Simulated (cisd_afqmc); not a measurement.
Input (AFQMC/CISD/def2-SVP; cisd_afqmc is a phaseless AFQMC code with CISD trial states that reads the integrals written by the unnamed code):

Unnamed-code input:
```python
import cisd_afqmc

open("ham.yaml", "w").write("""\
crystal:
  periodic: [false, false, false]
  atoms:
    - {symbol: Hf, position_ang: [-0.17544356, -0.00521158, -0.04460018]}
    - {symbol: F, position_ang: [1.65612634, 0.04919551, 0.42101026]}
    - {symbol: H, position_ang: [-1.16689863, 0.74635652, 1.32706168]}
    - {symbol: H, position_ang: [-0.67926143, -1.76919858, -0.29720943]}
    - {symbol: H, position_ang: [-0.42704076, 0.95531626, -1.60773138]}
basis:
  gaussian:
    orbitals: def2-SVP
magnetization: {spin_polarized: false}
correlation: {method: ccsd, electrons: outside_noble_gas, hamiltonian_folder: ham}
""")
rep = cisd_afqmc.dft("ham.yaml")
e_ccsd = rep["correlation"]["coupled_cluster"]["energy"]["hartree"]
out = cisd_afqmc.run("ham", e_ccsd, trial="CISD", walkers=100, populations=8, threads=8, dt=0.005, steps=40, early=36, settle=10, least=32,
    cut=5e-5, rank_cut=2e-4, target=0.0004, seconds=1500, seed=1, memory=17280, gpu=False)
```

Output:

```
orbitals 56, occupied [7], factors 304 of 603, rank of the doubles 141 of 343
E(HF) = -148.599896
E(CCSD) on the cut factors = -148.914715, shift to the whole factors -0.000009
Energy of the trial state on the determinant = -148.914746
  tau behind 10.8 of longer steps, mean of the populations' last blocks
   2.0  -148.92093
   4.0  -148.92178
   6.0  -148.92026
   8.0  -148.92179
  10.0  -148.92217
  12.0  -148.92178
  14.0  -148.92448
blocks 521 (0 outliers left out), error by blocks joined: 1: 0.00022, 2: 0.00027, 4: 0.00031, 8: 0.00033, 16: 0.00040
E(AFQMC/CISD) = -148.92197 +/- 0.00040
```

The error still grows at the longest joins of blocks, or few joins were possible, so the printed bar may be too narrow.
